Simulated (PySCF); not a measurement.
# Bonding in `C#C/C=C(\[SiH2]F)SC`

C₅H₇FSSi.
SMILES with atom numbers: `[CH:1]#[C:2]/[CH:3]=[C:4](\[SiH2:5][F:6])[S:7][CH3:8]` (hydrogens: H9 on C1; H10 on C3; H11, H12 on Si5; H13, H14, H15 on C8)

Structure used (GFN2-xTB), in Å, numbered top down from 1:
```
atom  x, y, z in Å
C1     3.518   -0.578    0.759
C2     2.389   -0.225    0.980
C3     1.103    0.225    1.311
C4     0.014    0.090    0.529
Si5    0.049   -0.800   -1.136
F6    -0.448    0.228   -2.279
S7    -1.505    0.662    1.234
C8    -2.607    0.870   -0.194
H9     4.496   -0.892    0.548
H10    1.019    0.709    2.278
H11   -0.934   -1.876   -1.170
H12    1.397   -1.164   -1.519
H13   -3.518    1.311    0.199
H14   -2.151    1.540   -0.916
H15   -2.827   -0.092   -0.648
```

Bond orders from the PBE0/pcSseg-1 density (PySCF). Isolated species at its GFN2-xTB geometry (one conformer only).

Q: Where do the orders between heavy atoms depart from those drawn in the SMILES?

A: The largest departure is 0.640, at C1–C2 (drawn triple, 2.360). Drawn single, order above 1.12: C2–C3 (1.143). Drawn single, order below 0.88: C4–Si5 (0.811). Drawn double or triple, more than 0.30 short of the drawn order: C1–C2 (2.360).

Q: Set the Mayer orders of the bonds beside their lengths.

A: 
```csv
bond,drawn as,length (Å),Mayer order
C1–C2,triple,1.203,2.360
C2–C3,single,1.402,1.143
C3–C4,double,1.347,1.721
C4–Si5,single,1.888,0.811
Si5–F6,single,1.616,0.900
C4–S7,single,1.770,1.067
S7–C8,single,1.816,0.996
C1–H9,single,1.049,1.144
C3–H10,single,1.085,0.928
Si5–H11,single,1.458,0.923
Si5–H12,single,1.448,0.926
C8–H13,single,1.086,0.954
C8–H14,single,1.085,0.940
C8–H15,single,1.086,0.940
```

By pair of heavy elements: C–C: lowest C2–C3 (1.143, 1.402 Å), highest C1–C2 (2.360, 1.203 Å). C–S: lowest S7–C8 (0.996, 1.816 Å), highest C4–S7 (1.067, 1.770 Å).

Q: Sum the orders of all bonds at each heavy atom with more than one neighbour and set the sums beside the valence in the SMILES.

A: C1 3.504 (drawn 4), C2 3.503 (drawn 4), C3 3.792 (drawn 4), C4 3.599 (drawn 4), Si5 3.560 (drawn 4), S7 2.063 (drawn 2), C8 3.830 (drawn 4). Orders between atoms that aren't bonded are not in these sums.

The Mayer order sums products of elements of PS (density times overlap matrix) between the two atoms' basis functions, so it depends on the basis set.

The PBE0/pcSseg-1 NMR shielding run behind this (15 atoms in its input) took 1.8 min of wall time on one thread of Intel Xeon at 2.5 GHz, with a peak memory of 0.81 GiB. The host was shared with other jobs.
